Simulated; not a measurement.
Reactions of CH₈BNOSi, SMILES `BN[SiH2]OC`.

Calculated with an electronic-structure code (gas phase, PBE0-D4/def2-TZVP geometries, no zero-point term in ΔE). CCSD(T)/CBS is the MP2 limit (def2-TZVPP, def2-QZVPP) plus CCSD(T) − MP2 in def2-TZVPP, frozen cores. This one scheme is used for every species. For Se outer-core shells are correlated without core-valence functions, which leaves a few kJ/mol of doubt a bond. Scalar relativity is left out up to krypton. Each species was taken in one conformer, which may not be the lowest.

Task: Order these by ΔE at CCSD(T)/CBS, lowest first. (Best estimate.)
A. `BN[SiH2]OC` + `C=C=N` → `BN=C=C` + `CO[SiH2]N`
B. `BN[SiH2]OC` + `O=C[SeH]` → `B[Se]C=O` + `CO[SiH2]N`
C. `BN[SiH2]OC` + `CBS` → `BSBC` + `CO[SiH2]N`
D. `BN[SiH2]OC` + `O[SiH3]` → `CO[SiH2][SiH2]O` + `BN`
E. `BN[SiH2]OC` + `CC(=O)O[SiH3]` → `CO[SiH2]OC(C)=O` + `BN[SiH3]`
F. `BN[SiH2]OC` + `[SiH3]CS` → `B[SiH2]CS` + `CO[SiH2]N`
G. `BN[SiH2]OC` + CH₃NH₂ → `CN[SiH2]OC` + `BN`

Result: G (-13.4 kJ/mol), E (-3.2 kJ/mol), A (+10.0 kJ/mol), B (+37.6 kJ/mol), C (+60.5 kJ/mol), D (+70.4 kJ/mol), F (+159.7 kJ/mol).

Largest T1 diagnostic: 0.017, for `BN=C=C`.

Wall times of runs on species here: PBE0-D4/def2-TZVP vibrational analysis (13 runs), 9 s to 3.8 min each. They ran on 2 to 4 threads of various Arm Neoverse and Intel Xeon processors (where recorded). Some shared hosts; development build.
